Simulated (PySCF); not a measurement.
A PySCF script (with the pyscf-properties extension) for the NMR shieldings of C$_{4}$H$_{14}$BBrN$_{2}$, on a GFN2-xTB geometry:

```python
import basis_set_exchange as bse
import numpy as np
from pyscf import gto, dft
from pyscf.prop import nmr

atoms = """
C    -2.134635    0.109092    1.124910
N    -1.397260    0.353765   -0.090401
C    -1.974492   -0.344431   -1.215400
B    -0.199125    1.117057   -0.094428
Br    0.416067    1.796816   -1.800315
N     1.236340   -0.127364    0.335402
C     2.495584    0.564094    0.577793
C     1.388313   -1.193002   -0.646202
H    -3.188351    0.379204    0.995678
H    -2.094543   -0.952530    1.406364
H    -1.722213    0.701758    1.938090
H    -1.395126   -0.167919   -2.118082
H    -2.017870   -1.426037   -1.029026
H    -3.000010    0.001937   -1.391744
H    -0.034460    1.856845    0.813017
H     0.887608   -0.517627    1.207898
H     2.811423    1.057163   -0.341596
H     2.354538    1.320600    1.347189
H     3.283140   -0.126869    0.895277
H     2.148739   -1.919016   -0.339649
H     1.686350   -0.756540   -1.599602
H     0.439571   -1.707610   -0.777592
"""
names = dict.fromkeys(["C", "N", "B", "Br", "H"], "pcSseg-1")
basis = {el: gto.basis.parse(bse.get_basis(n, elements=[el], fmt="nwchem")) for el, n in names.items()}
mol = gto.M(atom=atoms, basis=basis, charge=0, verbose=0)
mf = dft.RKS(mol, xc="PBE0")
mf.grids.level = 2
mf.grids.alignment = dft.numint.BLKSIZE   # the property module wants whole blocks of grid points
mf.conv_tol = 1e-9
mf.kernel()

calc = nmr.RKS(mf)   # GIAO
C = mf.mo_coeff
Co = C[:, mf.mo_occ > 0]
resp = mf.gen_response(singlet=True, hermi=2)
def vind(x):   # induced exchange potential for any number of trial vectors
    d = np.einsum("pi,xij,qj->xpq", C, 2 * x.reshape(-1, C.shape[1], Co.shape[1]), Co, optimize=True)
    return np.einsum("xpq,pi,qj->xij", resp(d - d.transpose(0, 2, 1)), C, Co, optimize=True).ravel()
mo1, _ = nmr.rhf.solve_mo1(calc, with_cphf=vind)
sigma = calc.kernel(mo1)
for i, s in enumerate(sigma):   # ppm
    print("%2d %-2s %9.2f" % (i, mol.atom_pure_symbol(i), np.trace(s) / 3))
```

Question: What does it print?

Answer: 
```
 0 C     141.70
 1 N     211.20
 2 C     146.36
 3 B      89.84
 4 Br   2714.55
 5 N     200.05
 6 C     149.14
 7 C     151.61
 8 H      28.86
 9 H      29.15
10 H      28.63
11 H      27.62
12 H      29.53
13 H      29.24
14 H      27.74
15 H      30.52
16 H      29.03
17 H      29.17
18 H      29.78
19 H      29.85
20 H      28.87
21 H      29.54
```

These numbers come from an equivalent density-fitted implementation of the same equations, which agrees with the script to about 0.01 ppm for H and up to a few tenths of a ppm for heavy atoms, so last digits may differ.

Relativistic effects, spin–orbit coupling among them, are left out; they matter for Br and for the light atoms bonded to it.

Size and cost of the density-fitted run: 230 basis functions, 100 s wall time on 1 thread of an Arm Neoverse N1, shared host; peak memory 1 GiB.
